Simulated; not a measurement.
`BB1CN1` + HBr → `BrB1CN1` + BH₃ at 700 K and 1 bar (cleavage of the B–B bond).

Isolated molecules relaxed with PBE0-D4/def2-TZVP; ΔE leaves out vibrations. CCSD(T)/CBS adds triple-zeta CCSD(T) − MP2 to the extrapolated MP2 energy (def2 sets, frozen cores). This one scheme is used for every species. For Br outer-core shells are correlated without core-valence functions, which leaves a few kJ/mol of doubt a bond. Scalar relativity is left out up to krypton.

```tsv
species	CCSD(T)/CBS energy (Eh)	H − E (kJ/mol)	S (J/(mol·K))
`BB1CN1`	-145.29038	234.3	388.5
HBr	-2573.91920	36.5	223.7
`BrB1CN1`	-2692.68185	174.0	380.2
BH₃	-26.55200	96.5	225.0
```

H − E and S are ideal-gas, rigid-rotor, harmonic terms from PBE0-D4/def2-TZVP, for one conformer and one mirror image of each species. 1 Eh = 2625.50 kJ/mol, R = 8.31446 J/(mol·K).

Q: By hand: ΔE, ΔH, ΔS and ΔG.

A: ΔE = (-2692.68185) + (-26.55200) − (-145.29038) − (-2573.91920) = -0.02427 Eh = -63.7 kJ/mol. Δ(H − E) = 174.0 + 96.5 − 234.3 − 36.5 = -0.3, so ΔH = -64.0 kJ/mol. ΔS = 380.2 + 225.0 − 388.5 − 223.7 = -7.0 J/(mol·K). ΔG = -64.0 − 700 × (-7.0)/1000 = -59.1 kJ/mol.

Q: By hand: the equilibrium constant, and the temperature at which ΔG would vanish if ΔH and ΔS stayed fixed.

A: log₁₀ K = −ΔG/(RT ln 10) = 4.4. ΔG = 0 at ΔH/ΔS = 9143 K, far beyond where these terms or the molecules hold.

The number of gas molecules stays the same, so ΔS is small and ΔH decides. A doubt of 5 kJ/mol in ΔE shifts log₁₀ K by 0.4 here. Other conformers and mirror images would add mixing entropy, several J/(mol·K) or more a flexible species. These are equilibria of isolated gas molecules and say nothing of rates. Largest T1 diagnostic: 0.015 (customary marks: 0.02 for closed shells, 0.045 for open ones).

Wall-clock times of runs on species here (2 to 9 atoms): PBE0-D4/def2-TZVP relaxation (4 runs), 2 to 35 s each; PBE0-D4/def2-TZVP vibrational analysis (4 runs), 3.5 s to 1.7 min each. They ran on 2 threads of various AMD EPYC and Arm Neoverse processors (where recorded). Some hosts were shared, and the program was a development build.
